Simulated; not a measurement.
Lr LXXXI, 23 electrons, occupied as [Ar] 3d5.

All-electron calculation, scalar-relativistic Kohn-Sham, exchange-only LDA, spin-polarised, spherical densities, point nucleus; open shells are filled with parallel spins first (spin-orbit coupling, left out, can overturn this in heavy ions). Program: a radial shooting solver on a logarithmic mesh with Libxc functionals.

Energy parts (hartree):
part                   energy
total             -30009.9588
kinetic            39228.9777
electron-nucleus  -72108.7898
Hartree             3175.5004
exchange            -305.6471

Orbitals (lengths in bohr, moments of r in powers of bohr; r(max) is where P^2 peaks; r(90%) holds 90 % of the orbital's charge):
orbital  occ.  eigenvalue (hartree)  <1/r>    r(max)       <r^4>  r(90%)
1s up       1             -5914.872  154.7  0.006457   1.033e-07  0.0214
1s down     1             -5914.832  154.7  0.006457   1.032e-07  0.0214
2s up       1             -1350.708  36.59   0.03997  0.00001305  0.0748
2s down     1             -1349.468  36.62   0.03995  0.00001301  0.0748
2p up       3             -1117.194  28.11   0.03557  0.00001360  0.0755
2p down     3             -1116.040  28.13   0.03554  0.00001355  0.0755
3s up       1             -510.3597  13.80    0.1122   0.0004014   0.175
3s down     1             -508.6491  13.78    0.1122   0.0004034   0.176
3p up       3             -445.1222  11.47    0.1171   0.0005028   0.186
3p down     3             -443.5155  11.45    0.1172   0.0005059   0.186
3d up       5             -404.3677  10.49   0.09505   0.0003634   0.173
3d down     0             -402.4127  10.47   0.09517   0.0003670   0.173

The highest occupied level is 3d up at -11003.4 eV. Summed over all electrons, <r^2> = 0.2369 bohr^2, which gives a Langevin (diamagnetic) susceptibility term of -0.188 x 10^-6 cm^3/mol.

Time and hardware: the calculation behind this took 0.15 s of wall time on one thread (processor not recorded).
